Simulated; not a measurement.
Pt V, configuration [Xe] 4f14 5d5.5 6s0.5 (fractional occupations, a model configuration).

Method: non-relativistic Kohn-Sham, PBE, spin-polarised, spherical densities, point nucleus; open shells are filled with parallel spins first (spin-orbit coupling, left out, can overturn this in heavy ions); relativity is left out, which matters for an element this heavy; computed with a radial shooting solver on a logarithmic mesh with Libxc functionals.

Energy parts (hartree):
| part | energy |
|---|---|
| total | -17330.7297 |
| kinetic | 17326.5879 |
| electron-nucleus | -41134.2199 |
| Hartree | 6809.9167 |
| exchange-correlation | -333.0144 |

Orbitals (lengths in bohr, moments of r in powers of bohr; r(max) is where P^2 peaks):
| orbital | occ. | eigenvalue (hartree) | r(max) | <r> | <r^2> |
|---|---|---|---|---|---|
| 1s up | 1 | -2616.948 | 0.01288 | 0.01941 | 0.0005035 |
| 1s down | 1 | -2616.948 | 0.01288 | 0.01941 | 0.0005035 |
| 2s up | 1 | -437.1070 | 0.07005 | 0.08181 | 0.007843 |
| 2s down | 1 | -437.0910 | 0.07005 | 0.08181 | 0.007843 |
| 2p up | 3 | -420.0711 | 0.05434 | 0.06915 | 0.005789 |
| 2p down | 3 | -420.0589 | 0.05434 | 0.06915 | 0.005788 |
| 3s up | 1 | -103.3238 | 0.1916 | 0.2067 | 0.04868 |
| 3s down | 1 | -103.3175 | 0.1916 | 0.2067 | 0.04868 |
| 3p up | 3 | -95.32091 | 0.1803 | 0.1970 | 0.04486 |
| 3p down | 3 | -95.31442 | 0.1803 | 0.1970 | 0.04485 |
| 3d up | 5 | -80.39692 | 0.1418 | 0.1722 | 0.03462 |
| 3d down | 5 | -80.38619 | 0.1418 | 0.1722 | 0.03462 |
| 4s up | 1 | -23.14367 | 0.4281 | 0.4564 | 0.2346 |
| 4s down | 1 | -23.13133 | 0.4282 | 0.4564 | 0.2346 |
| 4p up | 3 | -19.71243 | 0.4276 | 0.4611 | 0.2412 |
| 4p down | 3 | -19.69920 | 0.4277 | 0.4610 | 0.2411 |
| 4d up | 5 | -13.41589 | 0.4209 | 0.4706 | 0.2557 |
| 4d down | 5 | -13.39976 | 0.4210 | 0.4704 | 0.2553 |
| 4f up | 7 | -5.01772 | 0.3794 | 0.5031 | 0.3064 |
| 4f down | 7 | -4.99534 | 0.3794 | 0.5011 | 0.3032 |
| 5s up | 1 | -4.92628 | 0.9550 | 1.041 | 1.211 |
| 5s down | 1 | -4.80492 | 0.9501 | 1.035 | 1.198 |
| 5p up | 3 | -3.83868 | 1.013 | 1.123 | 1.418 |
| 5p down | 3 | -3.70749 | 1.006 | 1.117 | 1.405 |
| 5d up | 5 | -2.10868 | 1.194 | 1.395 | 2.224 |
| 5d down | 0.5 | -1.96667 | 1.187 | 1.401 | 2.252 |
| 6s up | 0.5 | -1.51186 | 2.187 | 2.360 | 6.193 |
| 6s down | 0 | -1.42032 | 2.217 | 2.395 | 6.368 |
| 6p up | 0 | -1.22554 | 2.454 | 2.657 | 7.857 |
| 6p down | 0 | -1.14416 | 2.483 | 2.695 | 8.082 |

The highest occupied level is 6s up at -41.140 eV. Virial ratio -V/T = 2.00024. The spin density at the nucleus is 12.82 e/bohr^3 (1s -0.02, 2s -0.38, 3s -0.27, 4s 0.46, 5s -3.73, 6s 16.77). Summed over all electrons, <r^2> = 35.73 bohr^2, which gives a Langevin (diamagnetic) susceptibility term of -28.3 x 10^-6 cm^3/mol.

Timing: the run behind this took 0.26 s on one thread (processor not recorded).
